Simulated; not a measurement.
All-electron atom: Fl I in [Rn] 5f14 6d10 7s2 7p2 (a chosen configuration; the ground configuration is not known). All-electron calculation, Dirac Kohn-Sham, PBE, spin-unpolarised, spherical densities, finite nucleus; open shells are shared between the two j in proportion to 2j + 1; Fermi nuclear charge, rms radius 6.1 fm (estimated from 0.836 A^(1/3) + 0.57 fm). Program: a radial shooting solver on a logarithmic mesh with Libxc functionals.

X-ray form factor f0, the Fourier transform of the density (f0(0) = 114):

sin(theta)/lambda (1/angstrom)  f0 (electrons)
0.05                                   112.359
0.1                                    108.331
0.15                                   103.214
0.2                                     97.748
0.25                                    92.338
0.3                                     87.206
0.4                                     78.069
0.5                                     70.371
0.6                                     63.841
0.8                                     53.431
1                                       45.697
1.25                                    38.690
1.5                                     33.536
2                                       25.768

The calculation behind this took 0.3 s of wall time on one thread (processor not recorded).
